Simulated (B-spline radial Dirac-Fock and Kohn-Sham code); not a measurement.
Level of theory: Dirac-Fock energy differences between relaxed states, corrected for Breit and QED terms; a radial atomic solver. Free neutral atoms.

Question: Order these X-ray lines by photon energy, lowest first.
A. Sr Lγ3
B. Nb Lα2
C. Ir Mζ1
D. Au Mζ2
E. Pb Mα1
F. Rn Mα1

Answer: C (1541.6 eV), D (1643.6 eV), B (2164.6 eV), A (2203.4 eV), E (2348.2 eV), F (2663.5 eV).

Values without a named source are computed, but for edge energies of neutral atoms, which are taken from tables.
